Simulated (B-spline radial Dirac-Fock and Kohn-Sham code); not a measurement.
## X-ray scattering factor of Ds³⁴⁺

System: the Ds³⁴⁺ ion, configuration [Xe] 4f14 5d8 (predicted ground configuration).

Input file task.json (cfg lists n, l and occupation; rrms is the nuclear radius in fm):

```json
{"items": [{
  "Z": 110,
  "q": 34,
  "cfg": [[1, 0, 2], [2, 0, 2], [2, 1, 6], [3, 0, 2], [3, 1, 6], [3, 2, 10], [4, 0, 2], [4, 1, 6], [4, 2, 10], [4, 3, 14], [5, 0, 2], [5, 1, 6], [5, 2, 8]],
  "A": 282,
  "rrms": 6.0522,
  "do": ["scatter"],
  "s": [0.0, 0.09, 0.1, 0.13, 0.15, 0.19, 0.22, 0.27, 0.33, 0.4, 0.48, 0.58, 0.7, 0.85, 1.03, 1.25, 1.51, 1.82, 2.2, 2.67, 3.23, 3.9, 4.72],
  "pz": [0, 0.1, 0.14, 0.19, 0.27, 0.38, 0.53, 0.74, 1.0, 1.4, 2.0, 2.8, 3.9, 5.5, 7.6, 11.0, 15.0, 21.0, 29.0, 40.0, 56.0],
  "hv_scatter": [1000, 5000, 8047.8, 17479.3, 20000, 30000, 50000, 1000000]
}]}
```

Launch: `python xray_run.py task.json out`

Model: relativistic Hartree-Fock (Dirac-Fock) wave functions, averaged over the configuration. Program: a radial finite-basis atomic code. f₀ is the Fourier transform of the spherical electron density, S the Waller-Hartree incoherent function, and s = sin θ/λ.

| s (Å⁻¹) | f₀ | S |
| --- | --- | --- |
| 0 | 76.000 | 0.000 |
| 0.09 | 75.544 | 0.369 |
| 0.1 | 75.437 | 0.455 |
| 0.13 | 75.054 | 0.761 |
| 0.15 | 74.745 | 1.005 |
| 0.19 | 74.005 | 1.584 |
| 0.22 | 73.348 | 2.090 |
| 0.27 | 72.072 | 3.050 |
| 0.33 | 70.274 | 4.358 |
| 0.4 | 67.870 | 6.032 |
| 0.48 | 64.818 | 8.049 |
| 0.58 | 60.729 | 10.607 |
| 0.7 | 55.716 | 13.615 |
| 0.85 | 49.727 | 17.217 |
| 1.03 | 43.412 | 21.318 |
| 1.25 | 37.199 | 25.959 |
| 1.51 | 31.596 | 30.726 |
| 1.82 | 26.435 | 35.358 |
| 2.2 | 21.489 | 39.998 |
| 2.67 | 17.173 | 44.926 |
| 3.23 | 14.171 | 50.032 |
| 3.9 | 12.066 | 55.003 |
| 4.72 | 9.944 | 59.355 |

f₀ starts at the number of electrons, 76, and has fallen to half at s ≈ 1.22 Å⁻¹. The sum of ⟨r²⟩ over the electrons is 7.688 bohr².

Values without a named source are computed, but for edge energies of neutral atoms, which are taken from tables.
